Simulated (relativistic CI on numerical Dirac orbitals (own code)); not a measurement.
# Line list: Electric-dipole lines, Lr LXXXI

Calculated at this level of theory: Dirac-Coulomb-Breit CI, KLI orbitals optimised for each configuration, a model potential for QED, unscaled Slater integrals (own radial code, finite nucleus).

CI space (outside the closed core [Ne]): 3s²3p⁶3d⁵, 3s²3p⁵3d⁶, 3s²3p⁴3d⁷, 3s3p⁶3d⁶, 3p⁶3d⁷, 3s3p⁵3d⁷, 3s²3p⁶3d⁴4s, 3s²3p⁶3d⁴4p, 3s²3p⁴3d⁶4s, 3s²3p⁶3d⁴4d, 3s²3p⁵3d⁵4s, 3s²3p⁶3d⁴4f, 3s²3p⁴3d⁶4p, 3s²3p⁵3d⁵4p, 3s²3p⁶3d³4s², 3s3p⁵3d⁶4s, 3s²3p⁶3d³4s4p, 3s3p⁵3d⁶4p, 3s²3p⁶3d⁴5s, 3s²3p⁵3d⁴4s², 3p⁶3d⁶4s, 3p⁶3d⁵4s². Levels of other configurations are missing.

```
λ vac (nm)                   Lower                    Upper   A (s⁻¹)  E lower (10³ cm⁻¹)  E upper (10³ cm⁻¹)
   0.53154   3s²3p⁶3d⁵ ⁴G11/2 [12]   3s²3p⁵3d⁶ ²G°9/2 [280]  3.75e+13              5337.2             24150.5
   0.53419   3s²3p⁶3d⁵ ²I13/2 [15]  3s²3p⁵3d⁶ ²H°11/2 [277]  7.18e+13              5381.7             24101.5
   0.53636  3s²3p⁵3d⁶ ⁴I°15/2 [49]   3s²3p⁴3d⁷ ⁴H13/2 [343]  9.36e+13              9323.9             27968.1
   0.53696     3s²3p⁶3d⁵ ⁶S5/2 [2]   3s²3p⁵3d⁶ ⁴D°7/2 [253]  2.54e+13              2566.7             21190.0
   0.53740    3s²3p⁶3d⁵ ²H11/2 [3]   3s²3p⁵3d⁶ ²G°9/2 [254]  6.42e+13              2686.2             21294.4
   0.53773   3s²3p⁶3d⁵ ²H11/2 [38]  3s²3p⁵3d⁶ ²H°11/2 [308]  6.81e+13              8173.8             26770.5
   0.54002     3s²3p⁶3d⁵ ²G9/2 [6]   3s²3p⁵3d⁶ ²G°9/2 [254]  2.85e+13              2776.5             21294.4
   0.54048     3s²3p⁶3d⁵ ²F7/2 [8]   3s²3p⁵3d⁶ ²D°5/2 [256]  5.68e+13              2886.4             21388.6
   0.54056     3s²3p⁶3d⁵ ⁴G7/2 [4]   3s²3p⁵3d⁶ ⁴D°7/2 [253]  2.89e+13              2690.8             21190.0
   0.54563   3s²3p⁶3d⁵ ²I13/2 [15]  3s²3p⁵3d⁶ ²I°13/2 [267]  3.59e+13              5381.7             23709.2
   0.56873  3s²3p⁵3d⁶ ⁴G°11/2 [28]     3s3p⁶3d⁶ ⁴F9/2 [279]  6.78e+13              6561.6             24144.6
    1.3651    3s²3p⁶3d⁵ ²H11/2 [3]    3s²3p⁵3d⁶ ²G°9/2 [82]  5.41e+12              2686.2             10011.4
    1.3662     3s²3p⁶3d⁵ ⁴G7/2 [4]    3s²3p⁵3d⁶ ²D°5/2 [81]  6.54e+12              2690.8             10010.6
    1.3690     3s²3p⁶3d⁵ ²G9/2 [6]    3s²3p⁵3d⁶ ²F°7/2 [83]  7.54e+12              2776.5             10080.9
    1.3695   3s²3p⁶3d⁵ ⁴G11/2 [12]   3s²3p⁵3d⁶ ²H°9/2 [121]  5.46e+12              5337.2             12638.9
    1.3746   3s²3p⁶3d⁵ ²I13/2 [15]  3s²3p⁵3d⁶ ²H°11/2 [123]  7.46e+12              5381.7             12656.7
    1.3759     3s²3p⁶3d⁵ ²D5/2 [1]    3s²3p⁵3d⁶ ²P°3/2 [36]  7.01e+12                 0.0              7267.9
    1.3784     3s²3p⁶3d⁵ ²D5/2 [1]    3s²3p⁵3d⁶ ²D°5/2 [35]  8.22e+12                 0.0              7254.9
    1.3978    3s²3p⁶3d⁵ ²H11/2 [3]   3s²3p⁵3d⁶ ²H°11/2 [72]  6.29e+12              2686.2              9840.5
    1.4141     3s²3p⁶3d⁵ ²G9/2 [6]    3s²3p⁵3d⁶ ²G°9/2 [74]  3.42e+12              2776.5              9848.3
```

Terms are leading LS components. Brackets give the number of a level in order of energy, since labels repeat. The list gives strong lines, with weight on those to low levels, without lines whose two gauges differ by over a factor of 2.5, among the lowest 400 of 9898 levels, so that lines to higher ones, which can be the strongest, are missing. Levels whose partners in the same complex of configurations lie outside the list can be far off, and so can their lines. Rates are taken at the computed energies, electric ones in the length gauge.

At this charge energies of transitions that change n are usually good to better than 1 %, and those within a shell (Δn = 0) to a few per cent.

LS names give the leading component of a level, which can be under half, so a name can repeat, a term be missing and a line seem to break the LS rules.

Time and hardware: the calculation behind this needed 13 s of wall time on one thread (processor not recorded).
